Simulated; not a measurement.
Ionisation ladder of astatine, from At I to At XXII. Each ion is in the ground configuration listed by NIST, and IE = E(next ion) - E(this ion). All-electron calculation, non-relativistic Kohn-Sham, TPSS, spin-polarised, spherical densities, point nucleus; open shells are filled with parallel spins first (spin-orbit coupling, left out, can overturn this in heavy ions); meta-GGA in the generalised Kohn-Sham scheme; relativity is left out, which matters for an element this heavy. Program: a radial shooting solver on a logarithmic mesh with Libxc functionals.

| species | configuration | E (hartree) | IE, Delta-SCF (eV) | IE, NIST (eV) | kind | error (eV) |
|---|---|---|---|---|---|---|
| At I | [Hg] 6p5 | -21270.2825 | 10.067 | 9.318 | exp. | +0.750 |
| At II | [Hg] 6p4 | -21269.9125 | 17.438 | 17.88 | semi-emp. | -0.442 |
| At III | [Hg] 6p3 | -21269.2717 | 28.205 | 26.58 | semi-emp. | +1.625 |
| At IV | [Hg] 6p2 | -21268.2352 | 37.117 | 39.650 | semi-emp. | -2.533 |
| At V | [Hg] 6p1 | -21266.8711 | 46.203 | 50.390 | semi-emp. | -4.187 |
| At VI | [Hg] | -21265.1732 | 66.726 | 72 | theory | -5.274 |
| At VII | [Xe] 4f14 5d10 6s1 | -21262.7211 | 78.703 | 85 | theory | -6.397 |
| At VIII | [Xe] 4f14 5d10 | -21259.8288 | 134.85 | 130 | theory | +4.8 |
| At IX | [Xe] 4f14 5d9 | -21254.8731 | 154.45 | 149 | theory | +5.4 |
| At X | [Xe] 4f14 5d8 | -21249.1972 | 174.53 | 169 | theory | +5.5 |
| At XI | [Xe] 4f14 5d7 | -21242.7834 | 195.04 | 192 | theory | +2.9 |
| At XII | [Xe] 4f14 5d6 | -21235.6158 | 215.93 | 212 | theory | +3.9 |
| At XIII | [Xe] 4f14 5d5 | -21227.6804 | 243.70 | 236 | theory | +7.7 |
| At XIV | [Xe] 4f14 5d4 | -21218.7247 | 266.06 | 263 | theory | +3.1 |
| At XV | [Xe] 4f14 5d3 | -21208.9470 | 288.79 | 287 | theory | +1.8 |
| At XVI | [Xe] 4f14 5d2 | -21198.3340 | 311.85 | 311 | theory | +0.8 |
| At XVII | [Xe] 4f14 5d1 | -21186.8738 | 335.19 | 335 | theory | +0.2 |
| At XVIII | [Xe] 4f14 | -21174.5559 | 435.43 | 452 | theory | -16.6 |
| At XIX | [Kr] 4d10 4f14 5s2 5p5 | -21158.5542 | 460.81 | 481 | theory | -20.2 |
| At XX | [Kr] 4d10 4f14 5s2 5p4 | -21141.6197 | 485.96 | 510 | theory | -24.0 |
| At XXI | [Kr] 4d10 4f14 5s2 5p3 | -21123.7610 | 519.01 | 540 | theory | -21.0 |
| At XXII | [Kr] 4d10 4f14 5s2 5p2 | -21104.6876 | 545.41 | 600 | theory | -54.6 |

Reference values: NIST Atomic Spectra Database (exp. = measured, semi-emp. = semi-empirical, theory = theoretical value adopted there). Errors are taken from the NIST values before rounding. The ionisation energy per charge of the ion left behind rises most, in proportion, at At VIII ([Xe] 4f14 5d10), from 11.243 to 16.856 eV. Against the entries that are not theoretical the mean signed error is -0.6 % and the largest -8.3 %. Relativity is left out here, which matters for elements this heavy. Open shells are spherical and high-spin; term and fine-structure splittings are not resolved.

Cost: 23 timed runs behind this took 0.19 to 0.28 s of wall time each (median 0.23 s), on one thread (processor not recorded).
